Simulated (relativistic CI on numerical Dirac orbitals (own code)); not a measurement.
Db93+: sensitivity of the levels to the model

Base calculation: Dirac-Coulomb-Breit CI, KLI orbitals optimised for each configuration, model QED, unscaled Slater integrals.

Configurations in the expansion (outside the closed core [Ne]): 3s², 3s3p, 3p², 3s3d, 3d², 3p3d, 3p4s, 3s4s, 3d4s, 3s4p, 3s4d, 3s4f, 3s5s, 3s5p, 4s², 3s5d. Levels of other configurations are missing.

Variants: (1) valence Slater integrals scaled by 0.9; (2) configuration mixing switched off; (3) one mean potential for all configurations. Shifts of the energy above 3s² ¹S0, in eV, for the lowest level and the first level of each name with at least 55 % of one term (blank where a level changes its place among those of its configuration and J or its character, or is not in the variant):

| Level | Base | Δ(1) | Δ(2) | Δ(3) |
| --- | --- | --- | --- | --- |
| 3s² ¹S0 | 0.00 | 0.00 | 0.00 | 0.00 |
| 3s3p ³P°0 | 252.59 | +1.49 | -4.13 | +0.31 |
| 3s3p ³P°1 | 279.33 | -1.22 | -3.43 | +0.30 |
| 3p² ³P0 | 596.38 | -2.00 | -7.25 | +0.65 |
| 3s3p ³P°2 | 2382.69 | +1.45 | -4.22 | +0.30 |
| 3s3p ¹P°1 | 2441.02 | -4.16 | -2.00 | +0.30 |
| 3p² ³P1 | 2700.83 | +0.42 | -4.08 | +0.58 |
| 3s3d ³D1 | 2714.97 | +0.02 | -4.93 | -0.39 |
| 3p3d ³F°2 | 2982.51 | +2.49 | -4.80 | -0.05 |
| 3s3d ³D3 | 3127.28 | +0.11 | -4.71 | -0.41 |
| 3s3d ¹D2 | 3153.83 | -2.71 | -7.19 | -0.41 |
| 3p² ³P2 | 4841.07 | -0.36 | -4.57 | +0.56 |
| 3p² ¹S0 | 4872.74 | -3.11 | -2.13 | +0.56 |
| 3p3d ³P°1 | 5154.01 | -1.72 | -5.04 | -0.09 |

At this charge energies of transitions that change n are usually good to better than 1 %, and those within a shell (Δn = 0) to a few per cent.

Ionisation energy from the two ground configurations alone: base 16875 eV. The NIST ASD value (theoretical) is 16900 eV.

LS names give the leading component of a level, which can be under half, so a name can repeat, a term be missing and a line seem to break the LS rules.

Timing: 4 timed runs behind this needed 0.33 to 0.45 s of wall time each, on one thread (processor not recorded).
